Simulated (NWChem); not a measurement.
GaH$_{2}$OCl$_{3}$; SMILES of its parts O.[Cl][Ga]([Cl])[Cl]

```xyz
7

Ga    -0.0163     0.0909     0.0326
Cl     2.1388     0.1858     0.1592
Cl    -1.1485     1.8104     0.6097
Cl    -0.9273    -1.8581     0.2344
O     -0.0575     0.0763    -2.0426
H     -0.4364    -0.7717    -2.3234
H      0.8610     0.0930    -2.3552
```
Atoms are numbered in this order, from 1.

Level: PBE0/def2-SVP (NWChem), optimised geometry, unscaled harmonic frequencies. 

```csv
frequency (cm⁻¹),IR intensity (km/mol)
105,0.5
108,7.0
123,1.7
135,7.1
153,38.0
229,56.9
346,18.5
371,1.6
437,73.8
452,77.6
551,357.5
664,30.0
1596,91.2
3772,80.6
3869,174.2
```

The zero-point energy is 18.4 kcal/mol, the thermal correction to the enthalpy at 298.15 K (with zero-point energy) comes out as 24.3 kcal/mol and the heat capacity Cv comes out as 25.3 cal/(mol K). The entropy at 298.15 K and 1 atm (symmetry number 1) comes out as 92.8 cal/(mol K). The dipole moment is 4.62 D.

Rigid rotor and harmonic oscillator.
